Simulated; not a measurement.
Values are calculated unless marked as measured or tabulated.
Sn3+, configuration [Kr] 4d10 5s1.

Code: a radial shooting solver on a logarithmic mesh with Libxc functionals. Model: Dirac Kohn-Sham, PBEsol, spin-unpolarised, spherical densities, finite nucleus; Fermi nuclear charge, rms radius 4.6519 fm.

Energy parts (hartree):
part                        energy
total                  -6174.18104
kinetic                 6500.44113
electron-nucleus      -14939.29529
Hartree                 2426.33874
exchange-correlation    -161.66562

Orbitals (lengths in bohr, moments of r in powers of bohr; r(90%) holds 90 % of the orbital's charge):
orbital  occ.  eigenvalue (hartree)  r(90%)     <r^2>      <r^4>  small-component weight
1s1/2       2             -1066.028  0.0522  0.001144  3.411e-06                3.37e-02
2s1/2       2             -161.8215   0.194   0.01853  0.0005921                7.13e-03
2p1/2       2             -151.2554   0.173   0.01377  0.0003815                7.16e-03
2p3/2       4             -142.7862   0.181   0.01507  0.0004484                6.83e-03
3s1/2       2             -32.09939   0.500    0.1318    0.02653                2.06e-03
3p1/2       2             -27.80516   0.497    0.1266    0.02574                2.01e-03
3p3/2       4             -26.25870   0.513    0.1352    0.02921                1.92e-03
3d3/2       4             -18.65987   0.493    0.1161    0.02495                1.80e-03
3d5/2       6             -18.34052   0.498    0.1186    0.02597                1.78e-03
4s1/2       2              -5.99707    1.19    0.7580     0.8559                5.58e-04
4p1/2       2              -4.56795    1.27    0.8546      1.130                4.97e-04
4p3/2       4              -4.28841    1.32    0.9140      1.294                4.70e-04
4d3/2       4              -2.04629    1.66     1.360      3.283                3.28e-04
4d5/2       6              -2.00715    1.68     1.393      3.450                3.21e-04
5s1/2       1              -1.32124    3.04     5.004      36.75                9.84e-05
5p1/2       0              -1.00399    3.52     6.627      65.39                7.53e-05
5p3/2       0              -0.97139    3.62     7.018      73.05                7.18e-05
5d3/2       0              -0.56546    5.07     13.69      279.5                4.13e-05
5d5/2       0              -0.56183    5.10     13.88      286.7                4.10e-05

The highest occupied level is 5s1/2 at -35.953 eV. The density falls to 0.001 e/bohr^3 at r = 3.32 bohr. For comparison, the ionisation energy in NIST's Atomic Spectra Database is 40.74 eV (measured). In exact Kohn-Sham theory the highest level is minus the ionisation energy, but local and semilocal functionals leave it too shallow, through self-interaction and a potential that decays too fast; potentials with the right tail come closer.

Beside tabulated values, note that spin-unpolarised runs miss the spin-polarisation part of the exchange energy of open shells.

Run time: the run behind this took 0.14 s of wall time on one thread (processor not recorded).
